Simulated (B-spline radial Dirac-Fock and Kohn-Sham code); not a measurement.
Calculated with a radial atomic solver, using relaxed Dirac-Fock hole states (ΔSCF) with Breit and QED corrections and a finite nucleus. The model has no electron correlation.

**Question.** An atom or ion in its tabulated ground configuration has these computed binding energies (the last is its least bound level). Which is it?

| level | binding energy (eV) |
| --- | --- |
| K | 11995.0 |
| L1 | 2627.4 |
| L2,3 | 2528.9 |

**Answer.** Ga²⁵⁺: Z = 31 with 6 electrons, [He] 2s2 2p2. The hydrogen-like estimate √(E/Ry) = 29.7 for the K level lies 1.3 below Z; the outermost level, at 2528.9 eV, fixes the charge.

**Question.** An atom or ion in its tabulated ground configuration has these computed binding energies (the last is its least bound level). Which is it?

```csv
level,binding energy (eV)
1s,1607.9
2s,165.3
2p1/2,118.8
2p3/2,118.4
```

**Answer.** Al³⁺: Z = 13 with 10 electrons, [He] 2s2 2p6. The hydrogen-like estimate √(E/Ry) = 10.9 for the K level lies 2.1 below Z; the outermost level, at 118.4 eV, fixes the charge.

**Question.** Identify the element and charge state from the binding energies below (tabulated ground configuration; the least bound level is included).

```csv
level,binding energy (eV)
1s,172786.5
2s,37710.7
3p1/2,12350.0
3p3/2,10299.1
3d3/2,9604.3
4s,5921.9
4d,4625.9
```

**Answer.** Bh⁶⁵⁺: Z = 107 with 42 electrons, [Kr] 4d6. The hydrogen-like estimate √(E/Ry) = 112.7 for the K level lies 5.7 above Z (screening lowers it, relativity raises it); the outermost level, at 4625.9 eV, fixes the charge.

**Question.** An atom or ion in its tabulated ground configuration has these computed binding energies (the last is its least bound level). Which is it?

```
level  binding energy (eV)
    K              35296.9
   L1               7995.8
 L2,3               7578.6
```

**Answer.** Te⁴⁴⁺: Z = 52 with 8 electrons, [He] 2s2 2p4. The hydrogen-like estimate √(E/Ry) = 50.9 for the K level lies 1.1 below Z (screening lowers it, relativity raises it); the outermost level, at 7578.6 eV, fixes the charge.
